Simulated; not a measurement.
Results of a calculation; reference values are marked as such.
Q: These are the eigenvalues of the occupied orbitals of an atom or ion with whole-number occupations (Ry). Code: a radial shooting solver on a logarithmic mesh with Libxc functionals. Model: scalar-relativistic Kohn-Sham, LDA (Slater exchange, Perdew-Wang correlation), spin-polarised, spherical densities, finite nucleus; Fermi nuclear charge, rms radius of each element as measured or else 0.836 A^(1/3) + 0.57 fm.

orbital  eigenvalue
1s down   -11578.42
1s up     -11578.42
2s up     -2275.352
2s down   -2275.350
2p up     -1793.884
2p down   -1793.883
3s up     -596.2282
3s down   -596.2277
3p up     -466.1238
3p down   -466.1233
3d up     -374.0653
3d down   -374.0643
4s up     -162.4000
4s down   -162.3987
4p up     -120.1330
4p down   -120.1317
4d up     -85.07109
4d down   -85.06961
4f up     -50.51603
4f down   -50.51473
5s up     -38.49204
5s down   -38.48938
5p up     -24.71041
5p down   -24.70809
5d up     -12.44152
5d down   -12.43877
6s up      -5.68941
6s down    -5.66853
6p up      -2.48314
6p down    -2.44094
5f up      -1.28821
5f down    -1.27586
7s up      -0.46454
7s down    -0.40540
6d up      -0.19458

Which element is it, and in what charge state? The configuration may be excited. Open shells, if any, are filled with parallel spins first.

A: Z = 104, rutherfordium, charge 0: Rf in [Rn] 5f14 6d2 7s2. The list shows which subshells hold electrons but not how many an open one holds; the 1s level, -5789.2 hartree, gives Z - s = 107.6 by -(Z - s)^2/2, which with screening and relativity narrows Z to a few neighbours, and the depths of the outer levels then fix element, charge and occupations together.

Timing: the calculation behind this took 0.5 s of wall time on one thread of Arm Neoverse N1. The host was shared with other jobs, which can slow a run.
